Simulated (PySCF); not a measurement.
Order these species by their calculated properties.

Each SMILES stands for a single optimised conformer of the isolated species (atoms past krypton carry core potentials, spin–orbit coupling is left out); the electronic structure was computed with PySCF and density fitting.

Dipoles, sizes and rotational constants follow the conformer. The torsions of the flexible species, by atom-mapped SMILES:
- `[CH:1]#[C:2][C:3](/[CH:4]=[C:5](\[F:6])[CH:7]([CH3:8])[CH3:9])=[CH:10]/[C:11](=[CH2:12])[F:13]`: C2–C3–C4–C5 -6°, C4–C5–C7–C8 116°, C3–C10–C11–C12 180°
- `[SiH2:1][CH2:2][c:3]1[cH:4][n:5][cH:6][nH:7]1`: Si1–C2–C3–C4 -103°

Task: Rank by HOMO energy, highest first (PBE0/def2-SVPD at PBE0-D3(BJ)/def2-SVP geometries).
A. `[O+]#[C-]->[Ru+]1234(<-[C-]#[O+])([N]=C=S)<-[cH]5[cH]->1[cH]->2[cH-]->3[cH]->45`
B. `[Cl][Ga]([Cl])[Cl]`
C. `N#C[S][Ru+]1234(<-[C-]#[O+])(<-[C-]#[O+])<-[cH]5[cH]->1[cH]->2[cH-]->3[cH]->45`
D. `C=C(F)/C=C(C#C)\C=C(/F)C(C)C`
E. `C=[CH][Zn][CH3]`

Result: A (-5.91 eV), D (-6.17 eV), C (-6.61 eV), E (-7.30 eV), B (-9.58 eV).

Task: Give the two extremes of that set in hartree.

Result: `[Cl][Ga]([Cl])[Cl]`: -0.352 Eh; `[O+]#[C-]->[Ru+]1234(<-[C-]#[O+])([N]=C=S)<-[cH]5[cH]->1[cH]->2[cH-]->3[cH]->45`: -0.217 Eh.

Task: Rank by HOMO–LUMO gap, highest first (PBE0/def2-SVPD at PBE0-D3(BJ)/def2-SVP geometries).
A. `C=[CH][Zn][CH3]`
B. `N#C[S][Ru+]1234(<-[C-]#[O+])(<-[C-]#[O+])<-[cH]5[cH]->1[cH]->2[cH-]->3[cH]->45`
C. `C(C#C)(=C\C(=C)F)\C=C(\C(C)C)F`
D. `[Cl][Ga]([Cl])[Cl]`

Result: D (7.26 eV), A (6.72 eV), B (4.56 eV), C (4.22 eV).

Task: By how much do the two ends of that ranking differ?

Result: By 3.04 eV, between `[Cl][Ga]([Cl])[Cl]` and `C#CC(/C=C(\F)C(C)C)=C/C(=C)F`.

Task: Rank by electronic spatial extent ⟨r²⟩ about the centre of nuclear charge, lowest first (CAM-B3LYP/def2-SVPD at PBE0-D3(BJ)/def2-SVP geometries).
A. `[H][Ga]([H])[N](C)C`
B. `C#C[C](Cl)([GeH3])[GeH3]`
C. `[GeH3][c]1ccco1`
D. `[CH3][Ge]([SiH3])([SiH3])[SiH3]`

Result: A (568 bohr²), C (976 bohr²), D (1478 bohr²), B (1605 bohr²).

Task: By how much do the two ends of that ranking differ?

Result: By 1037 bohr², between `C#C[C](Cl)([GeH3])[GeH3]` and `[H][Ga]([H])[N](C)C`.

Task: Rank by lowest triplet excitation (Tamm–Dancoff), highest first (TDA PBE0/def2-SVPD at PBE0-D3(BJ)/def2-SVP geometries).
A. `N#C[S][Ru+]1234(<-[C-]#[O+])(<-[C-]#[O+])<-[cH]5[cH]->1[cH]->2[cH-]->3[cH]->45`
B. `C=[CH][Zn][CH3]`
C. `C#CC(/C=C(\F)C(C)C)=C/C(=C)F`
D. `[Cl][Ga]([Cl])[Cl]`

Result: D (5.50 eV), B (4.10 eV), A (2.66 eV), C (2.10 eV).

Task: Rank by lowest singlet excitation, highest first (TDDFT PBE0/def2-SVPD at PBE0-D3(BJ)/def2-SVP geometries).
A. `N#C[S][Ru+]1234(<-[C-]#[O+])(<-[C-]#[O+])<-[cH]5[cH]->1[cH]->2[cH-]->3[cH]->45`
B. `[Cl][Ga]([Cl])[Cl]`
C. `C=[CH][Zn][CH3]`
D. `C#CC(/C=C(\F)C(C)C)=C/C(=C)F`

Result: B (5.85 eV), C (5.28 eV), D (4.12 eV), A (3.02 eV).

Task: Give the two extremes of that set as wavelengths.

Result: `N#C[S][Ru+]1234(<-[C-]#[O+])(<-[C-]#[O+])<-[cH]5[cH]->1[cH]->2[cH-]->3[cH]->45`: 411 nm; `[Cl][Ga]([Cl])[Cl]`: 212 nm.

Task: Rank by smallest rotational constant, lowest first (PBE0-D3(BJ)/def2-SVP).
A. `C=[CH][Zn][CH3]`
B. `CC(=O)F`
C. `[H][Ga]([H])[N](C)C`
D. `[SiH2]CC1=CN=CN1` [radical]
E. `[GeH3][c]1ccco1`

Result: E (1.107 GHz), D (1.219 GHz), A (2.200 GHz), C (2.272 GHz), B (5.373 GHz).

Task: By how much do the two ends of that ranking differ?

Result: By 4.266 GHz, between `CC(=O)F` and `[GeH3][c]1ccco1`.

Wall time of the runs: PBE0-D3(BJ)/def2-SVP geometry optimisation (5 runs, 7 to 14 atoms), 7.2 s to 3.9 min each on one thread; TDDFT CAM-B3LYP/def2-SVPD (4 runs, 12 to 17 atoms), 32 s to 3.3 min each on one thread; TDDFT PBE0/def2-SVPD (5 runs, 4 to 25 atoms), 8 s to 8.2 min each on 1 to 2 threads. They ran on various AMD EPYC, Arm Neoverse and Intel Xeon processors (where recorded). The times give a sense of scale, and aren't a controlled comparison. Some hosts were shared with other jobs.
